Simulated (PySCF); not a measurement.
## Computed properties of Ga(H)2(Cl)(NH3) (ClGaH₅N), SMILES N.[Cl][GaH2] (of its parts, which are bonded in the computed structure), neutral, multiplicity 1

Ga(H)2(Cl)(NH3) (ClGaH₅N), SMILES N.[Cl][GaH2] (of its parts, which are bonded in the computed structure), neutral, multiplicity 1. Geometry optimised at PBE0-D3(BJ)/def2-SVP. One conformer was computed; it need not be the lowest. All values are computed for the isolated molecule unless a solvent is named; none is compared with measurement here.

**Structure.** The optimised structure has Cs symmetry. All 18 harmonic modes at PBE0-D3(BJ)/def2-SVP (PySCF) are real, so it is a minimum.

**Vibrations.** The strongest infrared lines (harmonic, unscaled, degenerate partners summed) lie at 1974 cm⁻¹ (286 km/mol, H 98 %), 753 cm⁻¹ (202 km/mol, H 97 %), 713 cm⁻¹ (197 km/mol, H 94 %). The softest mode is at 86 cm⁻¹ and the zero-point energy is 33.9 kcal/mol.

**Electronic structure.** PBE0/def2-TZVPD (PySCF) places the frontier levels at -7.61 and -0.71 eV, a gap of 6.90 eV, and gives a dipole moment of 5.66 D and a mean polarisability of 58.6 bohr³.

**Excitations.** TDDFT-CAM-B3LYP/def2-SVPD (PySCF) has S1 at 6.43 eV (193 nm, f = 0.009, weak); the most intense of the 10 singlets computed lies at 8.01 eV (f = 0.14). T1 (TDA) is at 6.18 eV. No vertical singlet excitation falls in the visible range (under 3.1 eV).

**NMR.** GIAO shifts at B3LYP/pcSseg-1 (PySCF) (non-relativistic, atoms alike by connectivity averaged): ¹H from 2.4 to 5.0 ppm against TMS. Without spin–orbit terms, shifts of atoms bonded to Cl or Br come out too high.
